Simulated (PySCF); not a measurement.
**Finite-field polarisability of Rh²⁺ (rhodium, charge +2)**

[Kr] 4d7, high-spin 4F determinant. All numbers are calculated (PySCF 2.14, a scalar-relativistic core potential, in aug-cc-pwCVDZ-PP with ECP28MDF). Frozen: 4s2 4p6. Energy changes in a uniform field (μhartree):

```tsv
axis	F (au)	HF	MP2	CCSD	CCSD(T)
x	0.0055	-98.533	-101.363	-101.341	-102.049
x	0.011	-394.216	-405.553	-405.466	-408.299
y	0.0055	-98.533	-101.363	-101.341	-102.049
y	0.011	-394.216	-405.553	-405.466	-408.299
z	0.0055	-98.536	-101.367	-101.345	-102.052
z	0.011	-394.274	-405.625	-405.542	-408.378
```

(1) Derive α along x at CCSD(T) from the two fields.

(2) And the mean polarisability at each level?

A double-zeta set is small for polarisabilities.

## Answers

(1) With ΔE = −αF²/2 − γF⁴/24, α = −(16 ΔE(F) − ΔE(2F))/(6F²) = 6.746 bohr³.

(2) HF 6.514, MP2 6.701, CCSD 6.700, CCSD(T) 6.746 bohr³.
